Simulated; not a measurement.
Results of a calculation; reference values are marked as such.
Ionisation ladder of antimony, from Sb22+ to Sb43+. Each ion is in the ground configuration listed by NIST, and IE = E(next ion) - E(this ion). Code: a radial shooting solver on a logarithmic mesh with Libxc functionals. Model: Dirac Kohn-Sham, PBE, spin-unpolarised, spherical densities, finite nucleus; open shells fill j = l - 1/2 first; Fermi nuclear charge, rms radius 4.6802 fm.

species,configuration,E (hartree),"IE, Delta-SCF (eV)",-e(HOMO) (eV),HOMO,<r> HOMO (bohr),"IE, NIST (eV)",kind,error (eV)
Sb22+,[Ar] 3d10 4s1,-6268.13100,696.32,679.82,4s1/2,0.685,693.3,semi-emp.,+3.1
Sb23+,[Ar] 3d10,-6242.54156,1214.9,1178.2,3d5/2,0.297,1214,theory,+0.9
Sb24+,[Ar] 3d9,-6197.89513,1289.3,1251.9,3d5/2,0.293,1285,theory,+4.3
Sb25+,[Ar] 3d8,-6150.51249,1365.4,1327.1,3d5/2,0.289,1360,theory,+5.4
Sb26+,[Ar] 3d7,-6100.33640,1442.9,1403.9,3d5/2,0.285,1441,theory,+1.9
Sb27+,[Ar] 3d6,-6047.31043,1522.0,1482.2,3d5/2,0.282,1518,theory,+4.0
Sb28+,[Ar] 3d5,-5991.37899,1602.5,1562.0,3d5/2,0.278,1606,theory,-3.5
Sb29+,[Ar] 3d4,-5932.48735,1697.3,1655.7,3d3/2,0.272,1698,theory,-0.7
Sb30+,[Ar] 3d3,-5870.11305,1781.5,1739.2,3d3/2,0.269,1781,theory,+0.5
Sb31+,[Ar] 3d2,-5804.64381,1867.2,1824.1,3d3/2,0.265,1869,theory,-1.8
Sb32+,[Ar] 3d1,-5736.02727,1954.2,1910.4,3d3/2,0.262,1954,theory,+0.2
Sb33+,[Ar],-5664.21253,2194.7,2155.9,3p3/2,0.296,2190,theory,+4.7
Sb34+,[Ne] 3s2 3p5,-5583.55951,2272.6,2233.5,3p3/2,0.294,2266,theory,+6.6
Sb35+,[Ne] 3s2 3p4,-5500.04380,2351.0,2311.7,3p3/2,0.292,2349,theory,+2.0
Sb36+,[Ne] 3s2 3p3,-5413.64436,2430.0,2390.5,3p3/2,0.289,2428,theory,+2.0
Sb37+,[Ne] 3s2 3p2,-5324.34378,2575.0,2534.1,3p1/2,0.279,2567,theory,+8.0
Sb38+,[Ne] 3s2 3p1,-5229.71569,2656.8,2615.8,3p1/2,0.277,2654,theory,+2.8
Sb39+,[Ne] 3s2,-5132.08131,2827.4,2789.2,3s1/2,0.290,2815,theory,+12.4
Sb40+,[Ne] 3s1,-5028.17463,2904.2,2865.7,3s1/2,0.288,2900.0,semi-emp.,+4.2
Sb41+,[Ne],-4921.44572,6725.7,6616.4,2p3/2,0.106,6714,theory,+11.7
Sb42+,[He] 2s2 2p5,-4674.28070,6945.7,6835.3,2p3/2,0.105,6929,theory,+16.7
Sb43+,[He] 2s2 2p4,-4419.03133,7167.6,7056.4,2p3/2,0.104,7167,theory,+0.6

Reference values: NIST Atomic Spectra Database (exp. = measured, semi-emp. = semi-empirical, theory = theoretical value adopted there). The ionisation energy per charge of the ion left behind rises most, in proportion, at Sb41+ ([Ne]), from 70.835 to 160.14 eV. Spin polarisation and multiplet splitting are left out, so open shells lie too high by an amount that depends on their filling.

Beside tabulated values, note that spin-unpolarised runs miss the spin-polarisation part of the exchange energy of open shells.

Timing: 23 timed runs behind this needed 0.04 to 0.1 s of wall time each (median 0.07 s), on one thread (processor not recorded).
